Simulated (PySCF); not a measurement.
C₃HClF₂, SMILES FC=C=C(F)Cl. Heavy atoms are numbered as in [F:1][CH:2]=[C:3]=[C:4]([F:5])[Cl:6]. Hydrogens are named by the atom that carries them.

Geometry: B3LYP-D3(BJ)/def2-SVP. The structure was generated by enumeration; whether it is a known compound was not checked.

Level of theory: PBE/def2-TZVP run with PySCF.

ESP charges are fitted to the potential on shells at 1.4 to 2.0 van der Waals radii. Atomic charges (e), one atom of each kind:

```
atom     meta-Löwdin  Mulliken  Löwdin  ESP fit    IAO
-------  -----------  --------  ------  -------  -----
F1             -0.22     -0.13    0.21    -0.08  -0.23
C2 (CH)         0.17      0.06   -0.27        ?   0.15
C3             -0.15     -0.05   -0.12    -0.08  -0.15
C4              0.25      0.13   -0.62        ?   0.24
F5             -0.20     -0.11    0.24    -0.06  -0.21
Cl6             0.01     -0.03    0.43        ?   0.03
H on C2         0.14      0.13    0.14     0.16   0.17
```

Problem. Fill in the missing entries. (The exact figures need the calculation; the answer reports its results.)

Solution. 
- C2 (CH), ESP fit: -0.03
- C4, ESP fit: 0.10
- Cl6, ESP fit: -0.02

Problem. Give the Mayer and Wiberg (Löwdin basis) orders of the bonds. (Estimate from the structure and the level; the computed values follow.)

Solution. 
```json
[
 {"bond": "F1–C2", "Mayer": "1.16", "Wiberg": "1.79"},
 {"bond": "C2–C3", "Mayer": "1.81", "Wiberg": "2.05"},
 {"bond": "C3–C4", "Mayer": "1.76", "Wiberg": "2.00"},
 {"bond": "C4–F5", "Mayer": "1.17", "Wiberg": "1.80"},
 {"bond": "C4–Cl6", "Mayer": "1.26", "Wiberg": "1.73"}
]
```
